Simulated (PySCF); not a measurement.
C₃H₁₁N₂Si (doublet state).
SMILES with atom numbers: `[CH3:1][CH2:2][NH:3][SiH2:4][N:5][CH3:6]` (hydrogens: H7, H8, H9 on C1; H10, H11 on C2; H12 on N3; H13, H14 on Si4; H15, H16, H17 on C6)

Cartesian coordinates in Å at the GFN2-xTB level; atoms count from 1:
```xyz
17
C3H11N2Si angstrom
C      2.635    0.711    0.251
C      1.963   -0.559   -0.277
N      0.623   -0.338   -0.721
Si    -0.748   -0.398    0.325
N     -1.957    0.057   -0.764
C     -3.329    0.167   -0.542
H      2.686    1.463   -0.534
H      2.058    1.114    1.080
H      3.643    0.494    0.594
H      1.931   -1.308    0.518
H      2.561   -0.963   -1.104
H      0.567    0.267   -1.526
H     -0.814   -1.771    0.854
H     -0.671    0.497    1.503
H     -3.561    0.852    0.285
H     -3.825    0.528   -1.448
H     -3.768   -0.802   -0.267
```

The hyperfine couplings belong to this conformer and change with its torsions.

Method used: UKS B3LYP, pcH-1 on C H N Si, non-relativistic, mean-field spin-orbit, GIAO (PySCF). Geometry: GFN2-xTB, one conformer, isolated molecule. A GFN2-xTB geometry isn't a minimum of the functional, and hyperfine couplings can be far from their values at a DFT geometry. Stability of the SCF solution: not tested.

(1) The isotropic 13C couplings are -32.6, +4.3, -2.0 MHz. Assign them to C1; C2; C6.

Answers

(1) 
| site | a_iso (MHz) | ρ(0) (bohr⁻³) | position | distance from N5 (Å) | spin population | largest \|T\| (MHz) |
| --- | --- | --- | --- | --- | --- | --- |
| C1 | +4.3 | +0.0038 | 4 bonds from N5 | 4.75 | 0.00 | 0.9 |
| C2 | -2.0 | -0.0018 | 3 bonds from N5 | 4.00 | 0.00 | 0.4 |
| C6 | -32.6 | -0.0291 | 1 bond from N5 | 1.39 | -0.07 | 4.8 |

ρ(0) is the spin density at the nucleus and T the dipolar tensor; a_iso includes a spin–orbit part; entries for several nuclei are means. The largest Mulliken spin populations are on N5 (+0.89), C6 (-0.07), H15 (+0.07) and H17 (+0.06). N5 is the only atom above +0.15. The positive populations add up to 1.11 and the negative ones to -0.11, together 2S = 1.

The spin density at the nucleus, in bohr⁻³, is negative for Si4 (-0.0443), C6 (-0.0291) and C2 (-0.0018), for instance. A restricted open-shell determinant has no negative spin density anywhere; here it arises because α and β orbitals differ (spin polarisation).

Means are taken over nuclei equivalent by connectivity, which assumes that they swap fast. The three 1H nuclei of mean +102.5 MHz run from -1.8 to 155.9 MHz in the frozen geometry.

Hardware: one thread of an Arm Neoverse V1, shared host with 32 logical CPUs at a one-minute load of 18. Cost: 70 s (with the writing of density and orbital grids), 1.1 GiB resident at most.
